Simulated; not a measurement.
Ho, configuration [Kr] 4d10 4f11 5s2 5p5.75 6s2 5d0.25 (fractional occupations, a model configuration).

All-electron calculation, scalar-relativistic Kohn-Sham, r2SCAN, spin-unpolarised, spherical densities, finite nucleus; meta-GGA in the generalised Kohn-Sham scheme; Fermi nuclear charge, rms radius 5.2022 fm. Program: a radial shooting solver on a logarithmic mesh with Libxc functionals.

Energy parts (hartree):
part                       energy
total                 -12616.1966
kinetic                13642.5464
electron-nucleus      -30914.5802
Hartree                 4926.4659
exchange-correlation    -270.6288

Orbitals (lengths in bohr, moments of r in powers of bohr; r(max) is where P^2 peaks; r(90%) holds 90 % of the orbital's charge):
orbital  occ.  eigenvalue (hartree)   r(max)      <r^2>      <r>  r(90%)
1s          2             -2042.136  0.01311  0.0005884  0.02074  0.0376
2s          2             -342.4517  0.07458   0.009167  0.08807   0.136
2p          6             -303.2717  0.06061   0.007443  0.07807   0.127
3s          2             -76.82416   0.2110    0.06022   0.2295   0.336
3p          6             -64.79010   0.2075    0.06061   0.2286   0.342
3d         10             -49.51312   0.1698    0.05073   0.2079   0.323
4s          2             -15.36704   0.4839     0.3041   0.5191   0.745
4p          6             -11.38875   0.5055     0.3443   0.5502   0.800
4d         10              -5.99130   0.5232     0.4135   0.5968   0.897
4f         11              -0.14407   0.5246     0.9956   0.8467    1.48
5s          2              -1.93854    1.137      1.840    1.278    1.85
5p       5.75              -1.01407    1.297      2.603    1.511    2.23
5d       0.25              -0.04326    2.005      13.41    3.238    5.50
6s          2              -0.14941    3.429      18.70    4.058    6.00
6p          0              -0.04033    4.494      33.35    5.378    8.02

The highest occupied level is 5d at -1.177 eV. The density falls to 0.001 e/bohr^3 at r = 5.20 bohr.

The calculation behind this took 0.16 s of wall time on one thread (processor not recorded).
